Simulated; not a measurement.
Compare A (`C[S][AlH][CH2]F`) with its isomer B (`[CH3][AlH][S]CF`).

Isolated molecules relaxed with PBE0-D4/def2-TZVP; ΔE leaves out vibrations. CCSD(T)/CBS adds triple-zeta CCSD(T) − MP2 to the extrapolated MP2 energy (def2 sets, frozen cores). Functionals use def2-TZVPP. B3LYP here is the variant with VWN-RPA as its local correlation; programs differ in this. One conformer a species, not always the lowest.

**Question.** Which isomer does CCSD(T)/CBS put lower? Give the gap. (Estimate.)

**Answer.** The program gave: B, by 39.0 kJ/mol.

**Question.** Give E(B) − E(A) in kJ/mol with MP2/def2-TZVPP, CCSD(T)/def2-TZVPP, B3LYP, PBE-D4, ωB97M-V, r2SCAN-D4, B2PLYP. (An estimate is asked.)

**Answer.** The calculation gave: MP2/def2-TZVPP -42.7, CCSD(T)/def2-TZVPP -39.6, B3LYP -36.3, PBE-D4 -38.9, ωB97M-V -39.9, r2SCAN-D4 -42.1, B2PLYP -38.4. None reverses the order clearly.

Largest T1 diagnostic: 0.011.

In def2-TZVPP, CCSD(T) changes the Hartree–Fock value by −3.4 kJ/mol (the triples alone add −0.8 kJ/mol) and MP2 changes it by −6.6 kJ/mol.

Wall-clock times of runs on species here (11 atoms): PBE-D4/def2-TZVPP single point (2 runs), 2.4 to 2.5 s each; CCSD(T)/def2-TZVPP single point (2 runs), 2.3 to 2.4 min each. They ran on 4 threads of Arm Neoverse V1 or Arm Neoverse V2. The hosts were shared with other jobs. The program was a development build.
